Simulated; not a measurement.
C₂H₆BClO (`CCOBCl`). Charge 0, multiplicity 1.

Z-matrix (Å, degrees):
```
C
C 1 1.508
H 1 1.092 2 110.9
H 1 1.092 2 110.0 3 -119.8
H 1 1.091 2 110.6 3 120.3
O 2 1.425 1 110.1 3 -63.5
H 2 1.093 1 110.8 3 178.7
H 2 1.095 1 111.2 3 58.3
B 6 1.333 2 121.7 1 114.3
Cl 9 1.757 6 118.4 2 -179.2
H 9 1.196 6 122.8 2 0.8
```

Problem. List the harmonic frequencies (cm⁻¹, unscaled) at PBE0-D4/def2-TZVP. (An estimate is asked.)

Solution. Computed: 62, 122, 199, 285, 362, 449, 807, 841, 863, 894, 1057, 1121, 1128, 1190, 1307, 1376, 1406, 1439, 1477, 1490, 1514, 2627, 3050, 3057, 3098, 3136, 3144.

Problem. Is this a minimum?

Solution. Yes, all 27 modes are real.

Problem. Give the ideal-gas thermochemistry at 298.15 K and 1 bar (rigid rotor, harmonic oscillator; point group C1, symmetry number 1).

Solution. Zero-point energy 224.3 kJ/mol; H(298) − E = 243.5 kJ/mol; entropy 335.2 J/(mol·K), of which translation 165.3, rotation 111.1, vibration 58.8; G(298) − E = 143.5 kJ/mol. Modes under 100 cm⁻¹ are hindered rotations or soft bends, so the harmonic entropy is rough.

Problem. And at 400, 500, 600, 800 and 1000 K?

Solution. 
| T (K) | H − E (kJ/mol) | S (J/mol/K) | G − E (kJ/mol) |
| --- | --- | --- | --- |
| 400 | 254.1 | 365.6 | 107.8 |
| 500 | 266.5 | 393.3 | 69.8 |
| 600 | 280.7 | 419.1 | 29.2 |
| 800 | 313.2 | 465.7 | -59.4 |
| 1000 | 350.0 | 506.7 | -156.7 |

Problem. Rotational constants (cm⁻¹)?

Solution. 0.5805, 0.04967, 0.0484.

Wall-clock times of runs on this molecule (11 atoms): PBE0-D4/def2-TZVP relaxation, 17 s; PBE0-D4/def2-TZVP vibrational analysis, 70 s. They ran on 4 threads of Intel Xeon Platinum 8581C. The hosts were shared, so the times are rough. The program was a development build.
